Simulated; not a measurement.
Saddle point of CH6Cl2OSi, closed shell (SiH₂Cl₂ ([Cl][SiH2][Cl]) + CH₄O ([CH3][OH]) → CH₄Cl₂OSi ([CH3][O][SiH]([Cl])[Cl]) + H₂; bonds formed: Si1–O7, H2–H6; bonds broken: Si1–H2, H6–O7), PBE0-D4/def2-TZVP structure:

| atom | x (Å) | y (Å) | z (Å) |
| --- | --- | --- | --- |
| Si1 | 0.1045 | -1.0100 | -0.7258 |
| H2 | 1.3250 | -1.3794 | 0.3852 |
| Cl3 | 1.2956 | -1.8346 | -2.2003 |
| Cl4 | -1.1728 | -2.2943 | 0.2703 |
| H5 | -0.8677 | -0.3020 | -1.5940 |
| H6 | 1.1079 | -0.3585 | 0.7072 |
| O7 | 0.4986 | 0.4817 | 0.1979 |
| C8 | -0.4035 | 1.4856 | 0.6612 |
| H9 | -1.1245 | 1.6822 | -0.1334 |
| H10 | -0.9271 | 1.1400 | 1.5535 |
| H11 | 0.1640 | 2.3892 | 0.8781 |

Energies are electronic, without zero-point energy. Barriers and step energies count from the start structure reached by relaxing down the imaginary mode; all methods use the PBE0-D4 structures, on which another method's saddle can fall below an end. Basis: def2-TZVPP, with def2-QZVPP for the basis limit; cores frozen in the correlated methods. B3LYP uses VWN-RPA correlation. Extrapolation: Hartree–Fock as exp(−7.88 √X), correlation as X^−2.97.

| method | barrier (kJ/mol) | step energy (kJ/mol) |
| --- | --- | --- |
| SPW92 | 88.5 | -60.0 |
| PBE-D4 | 120.2 | -66.1 |
| BLYP-D4 | ? | -75.5 |
| r2SCAN-D4 | 128.6 | -75.5 |
| B97M-V | 140.1 | -75.5 |
| PBE0-D4 | 135.0 | -66.2 |
| B3LYP-D4 | 146.8 | -74.4 |
| r2SCAN0-D4 | 139.6 | -73.4 |
| BHLYP-D4 | 164.9 | -74.5 |
| CAM-B3LYP-D4 | ? | -74.0 |
| wB97X-V | 150.1 | -70.5 |
| wB97M-V | ? | -70.8 |
| B2PLYP | 149.6 | -75.8 |
| PBE-QIDH | 143.6 | -71.5 |
| RPA on PBE | 154.5 | -71.7 |
| HF | 212.4 | -76.0 |
| MP2 | 142.8 | -79.7 |
| CCSD | 162.4 | -71.9 |
| CCSD(T) | 152.0 | -73.3 |

(1) Fill in the withheld barriers. (To be estimated.)

No T1 diagnostic of these runs exceeds 0.011.

Answers

(1) The calculation gives: BLYP-D4 137.0; wB97M-V 146.8; CAM-B3LYP-D4 148.2 kJ/mol. Each is the energy of the saddle less that of the start structure, by the same method.

For comparison, the barrier by CCSD(T) at an estimated basis limit (MP2 extrapolated from triple and quadruple zeta, plus CCSD(T) − MP2 in triple zeta) is 149.9 kJ/mol.

Labels in which every atom is bracketed show which atoms are joined, not bond orders.

For scale, one of the runs: CCSD(T)/def2-TZVPP, 272 basis functions, launched by `dft run in.yaml --threads 8 --pin off --events-out ev --progress --plain --max-ram 19148MiB`. Time: 34 s of wall clock on 8 CPU threads of an Intel Xeon 6975P-C; the host was shared. Peak host memory: 7.5 GiB.
